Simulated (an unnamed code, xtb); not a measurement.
Species: sum formula MoOCl, net charge 0, quartet state. The spin state was set by rule; other spins were not relaxed. SMILES: [O]=[Mo][Cl]

Atoms: Mo1, O2, Cl3. Bonds: Mo1-O2, Mo1-Cl3.

Optimised bond lengths (Å) and angles (degrees) at several levels: GFN-FF with xtb; HF/def2-TZVP with the unnamed code; SVWN5/def2-TZVP with the unnamed code; B3LYP-D3(BJ)/def2-TZVP with the unnamed code; PBE0/def2-TZVP with the unnamed code. The HF and DFT runs are unrestricted. The HF solution is strongly spin-contaminated (⟨S²⟩ = 4.54, against 3.77 to 3.78 for the three functionals), so the HF geometry, with its long Mo1-O2 bond, is not that of a pure quartet.

```csv
coordinate,GFN-FF,HF/def2-TZVP,SVWN5/def2-TZVP,B3LYP-D3(BJ)/def2-TZVP,PBE0/def2-TZVP
Mo1-O2,1.691,1.811,1.669,1.678,1.665
Mo1-Cl3,2.122,2.350,2.245,2.297,2.280
O2-Mo1-Cl3,130.1,145.4,134.3,137.1,136.7
```
